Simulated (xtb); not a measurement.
The aim was a calculation of NO, charge +1, singlet, geometry from GFN2-xTB (a state made from the parent by changing its charge) with xtb with GFN2-xTB with ALPB(water).

The xtb input:
```
$ xtb mol.xyz --gfn 2 --chrg 1 --uhf 0 --alpb water --json

# file mol.xyz
3

N    -0.00000000   -0.00000000   -0.56105301
O     0.00000000    0.00000000    0.49092138
```

It wrote (shortened):

```
########################################################################
[ERROR] Program stopped due to fatal error
-2- reading geometry input 'mol.xyz' failed
-1- Error: Atom number missmatch in xyz file
 --> mol.xyz:1:1
  |
1 | 3
  | ^ found 2 atoms in input
  |
########################################################################
```

Why isn't this the intended calculation, and what should change?

The first line of the XYZ file counts one atom too many. The program stops before any SCF cycle: `-1- Error: Atom number missmatch in xyz file`. Mend: give the true count.
```diff
 # file mol.xyz
-3
+2
```
The mended run converges to -6.42544 Eh.
